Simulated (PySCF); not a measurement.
Computed properties of In(H)2(Me)(AsH3) (CH8AsIn), SMILES [AsH3].[CH3][InH2] (of its parts, which are bonded in the computed structure), neutral, multiplicity 1

In(H)2(Me)(AsH3) (CH8AsIn), SMILES [AsH3].[CH3][InH2] (of its parts, which are bonded in the computed structure), neutral, multiplicity 1. Geometry optimised at B3LYP-D3(BJ)/def2-SVP. The structure was generated by enumeration; whether it is a known compound was not checked. The def2 effective core potentials stand for the cores of In; spin–orbit coupling is left out. One conformer was computed; it need not be the lowest. All values are computed for the isolated molecule unless a solvent is named; none is compared with measurement here.

**Structure.** The optimised structure has Cs symmetry. All 27 harmonic modes at B3LYP-D3(BJ)/def2-SVP (PySCF) are real, so it is a minimum.

**Vibrations.** The strongest infrared lines (harmonic, unscaled, degenerate partners summed) lie at 1718 cm⁻¹ (324 km/mol, H 99 %), 1727 cm⁻¹ (155 km/mol, H 100 %), 496 cm⁻¹ (151 km/mol, H 96 %). The softest mode is at 47 cm⁻¹ and the zero-point energy is 43.9 kcal/mol.

**Electronic structure.** r2SCAN/def2-TZVP (PySCF) places the frontier levels at -6.21 and -0.95 eV, a gap of 5.26 eV, and gives a dipole moment of 2.90 D and a mean polarisability of 90.1 bohr³. PBE/def2-TZVP (PySCF) at the same geometry gives -6.00 and -1.35 eV, so its gap is 0.61 eV narrower. An orbital gap is neither the optical nor the fundamental gap.

**Excitations.** TDA-ωB97X/def2-SVPD (PySCF) has S1 at 5.88 eV (211 nm, f = 0.005, weak); the most intense of the 10 singlets computed lies at 7.53 eV (f = 0.39). T1 (TDA) is at 5.62 eV, 0.26 eV under S1. TDA-PBE/def2-SVPD (PySCF) puts S1 at 4.72 eV. No vertical singlet excitation falls in the visible range (under 3.1 eV).
